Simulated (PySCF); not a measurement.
States of one metal complex from SC-NEVPT2 in the d shell, PySCF, above the ground state:

```
2S+1  degeneracy  energy / cm⁻¹  f (electric dipole)
   4           1              0                    –
   2           2          19368                    –
   2           3          20396                    –
   4           3          25963                    0
   2           3          29366                    –
   4           3          35192                    0
   2           1          41491                    –
   2           3          43316                    –
   2           3          44917                    –
   2           2          46685                    –
   2           3          50224                    –
   4           3          54420                    0
```

Question: Which of these complexes, all computed at model or optimised geometries, gave the data?
A. [MnF6]2- (d3, octahedral)
B. MoI3 (d3, trigonal planar)
C. [Co(NCH)6]2+ (d7, octahedral)
D. [MoI5]2- (d3, square pyramidal)

Answer: A. [MnF6]2- (d3, octahedral) has 4A2g, then 2Eg at 19368, 2T1g at 20396 cm⁻¹ (NEVPT2). The others: [Co(NCH)6]2+ (d7, octahedral) has 4T1g-like, then 2Eg-like at 9029, 2Eg-like at 9067 cm⁻¹ (NEVPT2); [MoI5]2- (d3, square pyramidal) has 4B1, then 4E at 9501, 2A1 at 10396 cm⁻¹ (NEVPT2); MoI3 (d3, trigonal planar) has 4A2', then 4A1'' at 8578, 4A2'' at 8649 cm⁻¹ (NEVPT2).

The d shell alone is too small an active space for [MoI5]2- (an active orbital has only 0.59 squared overlap with the free ion's shell): its levels, fitted parameters, g values and moments show what this model gives and aren't sound predictions.

The d shell alone is too small an active space for MoI3 (an active orbital has only 0.67 squared overlap with the free ion's shell): its levels, fitted parameters, g values and moments show what this model gives and aren't sound predictions.

On [MnF6]2-: Charge-transfer states lie outside this active space and may come lower than some of these levels. NEVPT2 lifts 4T2g from 20017 to 25963 cm⁻¹; on the d shell alone it tends to overshoot states that fill the eg-type orbitals. An active orbital has only 0.74 squared overlap with the free ion's shell, so the metal shell alone is a small active space here. NEVPT2 on the d shell alone tends to put d–d bands too high for such charged or covalently bound ions.

Time and hardware: 4 timed runs behind this (inputs of 4 to 19 atoms) took 11 s to 3 min of wall time each, on one thread of Arm Neoverse V1 or Arm Neoverse V2. The hosts were shared, so the times are rough.
